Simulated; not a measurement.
Total energies of Cu(AsH3)(SMe) (CH₆AsCuS) from the program at PBE0-D4/def2-TZVP, gas phase (1 Eh = 27.2114 eV = 2625.5 kJ/mol). The reference geometry is relaxed at PBE0-D4/def2-SVP.

```xyz
10

Cu    0.262    0.731   -0.007
As   -1.328    1.795   -1.271
H    -1.609    1.348   -2.688
H    -1.170    3.268   -1.569
H    -2.767    1.853   -0.810
S     1.803   -0.173    1.187
C     1.272   -1.920    1.265
H     0.295   -2.040    1.758
H     2.016   -2.470    1.861
H     1.226   -2.391    0.272
```

```json
{"state": "charge 0 singlet", "geometry": "reference", "energy (Eh)": "-4315.66393"}
{"state": "charge 1 doublet", "geometry": "reference", "energy (Eh)": "-4315.39855"}
{"state": "charge 1 doublet", "geometry": "relaxed at PBE0-D4/def2-SVP", "energy (Eh)": "-4315.40167"}
{"state": "free Cu atom (doublet)", "geometry": "–", "energy (Eh)": "-1640.24417"}
{"state": "free As atom (quartet)", "geometry": "–", "energy (Eh)": "-2235.53903"}
{"state": "free H atom (doublet)", "geometry": "–", "energy (Eh)": "-0.50104"}
{"state": "free S atom (triplet)", "geometry": "–", "energy (Eh)": "-397.97371"}
{"state": "free C atom (triplet)", "geometry": "–", "energy (Eh)": "-37.80537"}
```

Work out the vertical ionisation energy to the doublet.

E(charge 1 doublet) − E(charge 0 singlet) = -4315.39855 − (-4315.66393) = 0.26538 Eh = 7.22 eV. For comparison, −ε of the highest occupied level is 5.25 eV at this level, 1.97 eV less.

How much does the charge 1 doublet relax, and what is the adiabatic ionisation energy?

Relaxation: -4315.39855 − (-4315.40167) = 0.00312 Eh = 0.08 eV. Adiabatic ionisation energy: 0.26226 Eh = 7.14 eV, without zero-point energy. 

What is the binding energy per atom against free atoms?

Atoms: 1 × (-1640.24417) + 1 × (-2235.53903) + 6 × (-0.50104) + 1 × (-397.97371) + 1 × (-37.80537) = -4314.56852 Eh. Binding: -4314.56852 − (-4315.66393) = 1.09541 Eh = 29.81 eV, or 2.98 eV for each of 10 atoms (no zero-point energy, no counterpoise term).

Run times: 3 timed runs behind this (PBE0-D4/def2-TZVP single point; inputs of 10 atoms) took 5.5 to 9 s of wall time each, on 4 threads of Arm Neoverse V1. Launch command: `dft run in.yaml --threads 4 --pin off --events-out ev --progress --plain --max-ram 3916MiB`. The hosts were shared with other jobs. The program was a development build.
